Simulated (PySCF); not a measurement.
H6AlN (SMILES N.[AlH3]), singlet, geometry from GFN2-xTB (such geometries of metal compounds can be far from the true shape); DF-HF/def2-TZVP run with PySCF.

Input for PySCF:
```python
from pyscf import gto, scf

mol = gto.Mole()
mol.atom = '''
    Al   -0.643903   -0.123823    0.469415
    H     0.102186   -0.785350    1.682423
    H    -1.098604    1.373046    0.604630
    H    -1.442975   -1.056794   -0.508696
    N     0.994967    0.191333   -0.725347
    H     0.721601    0.631435   -1.601314
    H     1.456499   -0.689530   -0.941692
    H     1.667259    0.797562   -0.260322
'''
mol.basis = 'def2-tzvp'
mol.charge = 0
mol.spin = 0
mol.verbose = 4
mol.max_memory = 1800
mol.build()

mf = scf.RHF(mol)
mf = mf.density_fit(auxbasis='def2-universal-jkfit')
mf.kernel()
```

Output, abridged:

```
PySCF version 2.14.0

[INPUT] verbose = 4
[INPUT] num. atoms = 8
[INPUT] num. electrons = 26
[INPUT] charge = 0
[INPUT] spin (= nelec alpha-beta = 2S) = 0
[INPUT] symmetry False subgroup None
[INPUT] Mole.unit = angstrom
[INPUT] Symbol           X                Y                Z      unit          X                Y                Z       unit  Magmom
[INPUT]  1 Al    -0.643903000000  -0.123823000000   0.469415000000 AA   -1.216800320786  -0.233991557922   0.887065788763 Bohr   0.0
[INPUT]  2 H      0.102186000000  -0.785350000000   1.682423000000 AA    0.193103553765  -1.484096411927   3.179318695669 Bohr   0.0
[INPUT]  3 H     -1.098604000000   1.373046000000   0.604630000000 AA   -2.076060679352   2.594680896430   1.142585106696 Bohr   0.0
[INPUT]  4 H     -1.442975000000  -1.056794000000  -0.508696000000 AA   -2.726827554594  -1.997051230084  -0.961296120662 Bohr   0.0
[INPUT]  5 N      0.994967000000   0.191333000000  -0.725347000000 AA    1.880215132980   0.361566968591  -1.370707175275 Bohr   0.0
[INPUT]  6 H      0.721601000000   0.631435000000  -1.601314000000 AA    1.363628261212   1.193239215465  -3.026044899432 Bohr   0.0
[INPUT]  7 H      1.456499000000  -0.689530000000  -0.941692000000 AA    2.752384210703  -1.303022854671  -1.779539973694 Bohr   0.0
[INPUT]  8 H      1.667259000000   0.797562000000  -0.260322000000 AA    3.150662888716   1.507173747360  -0.491937284199 Bohr   0.0

nuclear repulsion = 62.5923749853975
number of shells = 48
number of NR pGTOs = 157
number of NR cGTOs = 104
basis = def2-tzvp
ecp = {}

******** <class 'pyscf.df.df_jk.DFRHF'> ********
method = DFRHF
initial guess = minao
damping factor = 0
level_shift factor = 0
DIIS = <class 'pyscf.scf.diis.CDIIS'>
diis_start_cycle = 1
diis_space = 8
diis_damp = 0
SCF conv_tol = 1e-09
SCF conv_tol_grad = None
SCF max_cycles = 50
direct_scf = False
Set gradient conv threshold to 3.16228e-05
Initial guess from minao.
******** <class 'pyscf.df.df.DF'> ********
auxbasis = def2-universal-jkfit
init E= -299.600907776695
  HOMO = -0.330601148407312  LUMO = 0.0408161020348388  gap/eV = 10.10678
cycle= 1 E= -299.869133103368  delta_E= -0.268  |g|= 0.281  |ddm|= 1.69
  HOMO = -0.379638364497574  LUMO = 0.0702528338631225  gap/eV = 12.24216
cycle= 2 E= -299.899100965242  delta_E= -0.03  |g|= 0.081  |ddm|= 0.321
  HOMO = -0.391763208428786  LUMO = 0.0824435584126206  gap/eV = 12.90382
cycle= 3 E= -299.901057580287  delta_E= -0.00196  |g|= 0.032  |ddm|= 0.0815
  HOMO = -0.39245014201469  LUMO = 0.0823983923787068  gap/eV = 12.92129
cycle= 4 E= -299.901329320924  delta_E= -0.000272  |g|= 0.00617  |ddm|= 0.0267
  HOMO = -0.391811624652037  LUMO = 0.0827517133905857  gap/eV = 12.91353
cycle= 5 E= -299.901344972155  delta_E= -1.57e-05  |g|= 0.00149  |ddm|= 0.00756
  HOMO = -0.391895412052655  LUMO = 0.0826736295768953  gap/eV = 12.91368
cycle= 6 E= -299.901346136084  delta_E= -1.16e-06  |g|= 0.000275  |ddm|= 0.00267
  HOMO = -0.391905100957042  LUMO = 0.0826886685061297  gap/eV = 12.91435
cycle= 7 E= -299.901346186606  delta_E= -5.05e-08  |g|= 4.21e-05  |ddm|= 0.000582
  HOMO = -0.391905977884656  LUMO = 0.0826891227882811  gap/eV = 12.91439
cycle= 8 E= -299.901346187638  delta_E= -1.03e-09  |g|= 9.82e-06  |ddm|= 7.29e-05
  HOMO = -0.391905488283403  LUMO = 0.0826896332754288  gap/eV = 12.91439
cycle= 9 E= -299.901346187684  delta_E= -4.59e-11  |g|= 2.6e-06  |ddm|= 1.63e-05
  HOMO = -0.39190558099683  LUMO = 0.0826897742813131  gap/eV = 12.91440
Extra cycle  E= -299.901346187688  delta_E= -4.32e-12  |g|= 9.81e-07  |ddm|= 3.97e-06
converged SCF energy = -299.901346187688
```
